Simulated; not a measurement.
All-electron atom: neutral rhenium in [Xe] 4f14 5d5 6s2.

All-electron calculation, non-relativistic Kohn-Sham, LDA (Slater exchange, Perdew-Wang correlation), spin-polarised, spherical densities, point nucleus; open shells are filled with parallel spins first (spin-orbit coupling, left out, can overturn this in heavy ions); relativity is left out, which matters for an element this heavy. Program: a radial shooting solver on a logarithmic mesh with Libxc functionals.

Energy parts (eV):
part                       energy
total                  -429404.60
kinetic                 429251.16
electron-nucleus      -1022816.04
Hartree                 172479.05
exchange-correlation     -8318.77

Orbitals (lengths in bohr, moments of r in powers of bohr; r(max) is where P^2 peaks):
orbital  occ.  eigenvalue (eV)       <r^4>   <1/r>   r(max)
1s up       1        -65515.52   7.502e-07   74.41  0.01341
1s down     1        -65515.52   7.502e-07   74.41  0.01341
2s up       1        -10805.04   0.0001220   17.46  0.07301
2s down     1        -10804.77   0.0001220   17.46  0.07301
2p up       3        -10366.78  0.00007665   17.50  0.05664
2p down     3        -10366.57  0.00007665   17.50  0.05664
3s up       1        -2479.963    0.004241   6.723   0.2004
3s down     1        -2479.839    0.004240   6.723   0.2004
3p up       3        -2275.480    0.003775   6.678   0.1887
3p down     3        -2275.355    0.003774   6.678   0.1887
3d up       5        -1892.974    0.002554   6.604   0.1486
3d down     5        -1892.793    0.002554   6.604   0.1486
4s up       1        -501.9079     0.09899   2.908   0.4500
4s down     1        -501.6638     0.09886   2.908   0.4501
4p up       3        -415.9598      0.1088   2.818   0.4504
4p down     3        -415.6999      0.1086   2.818   0.4504
4d up       5        -258.7409      0.1372   2.623   0.4458
4d down     5        -258.4270      0.1366   2.624   0.4458
4f up       7         -52.2533      0.3475   2.209   0.4096
4f down     7         -51.7496      0.3334   2.216   0.4094
5s up       1         -70.6349       3.133   1.158    1.028
5s down     1         -68.2711       3.067   1.167    1.023
5p up       3         -45.2799       4.927   1.041    1.103
5p down     3         -42.6698       4.856   1.050    1.096
5d up       5          -8.0373       31.25  0.7176    1.403
5d down     0          -5.3258       45.25  0.6974    1.396
6s up       1          -5.5633       250.0  0.3812    2.785
6s down     1          -4.3888       360.1  0.3485    2.963

The highest occupied level is 6s down at -4.389 eV. The configuration is held as typed, so some empty levels lie below it. The electron density at the nucleus is 3.017e+05 e/bohr^3.

Timing: the run behind this took 0.43 s of wall time on one thread (processor not recorded).
